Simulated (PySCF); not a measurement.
Electron correlation in Cm (curium, neutral)

[Rn] 5f6 6d2 7s2, one real determinant (an excited configuration). Calculation: PySCF 2.14, in cc-pVDZ-X2C; the spin-free X2C one-electron Hamiltonian (Gaussian nucleus). Frozen: [Kr] 4d10 4f14; 36 electrons correlated.

MP2 pair energies summed by pair of shells (mhartree):

```
 pair   energy  share (%)
5f-6p  -130.32       14.4
5d-5f  -127.89       14.2
5d-5d  -114.70       12.7
5d-6p   -90.21       10.0
6p-6p   -80.51        8.9
5f-5f   -57.82        6.4
6p-6d   -37.35        4.1
6p-7s   -29.86        3.3
5p-5d   -26.72        3.0
5d-6s   -25.68        2.8
6s-6p   -23.35        2.6
5f-6s   -22.10        2.4
5f-6d   -21.34        2.4
6d-7s   -18.81        2.1
7s-7s   -15.83        1.8
5f-7s   -13.64        1.5
5p-5f   -11.34        1.3
5d-6d   -10.38        1.1
5p-5p    -7.84        0.9
5p-6p    -6.41        0.7
5d-7s    -6.22        0.7
5s-5d    -4.06        0.4
5p-6s    -3.84        0.4
6s-6s    -3.63        0.4
6s-6d    -3.57        0.4
5s-5p    -2.26        0.3
6d-6d    -2.21        0.2
5s-5f    -1.50        0.2
6s-7s    -1.24        0.1
5s-6p    -0.61        0.1
```

Total MP2 correlation energy: -902.88 mhartree.

Same-spin part -369.70 and opposite-spin part -533.18 mhartree; SCS-MP2 scales them by 1/3 and 6/5 to -763.05 mhartree.

The reference is one real determinant that mixes LS terms of this configuration.

This basis was not built for core-valence correlation, so the inner-shell part is incomplete.
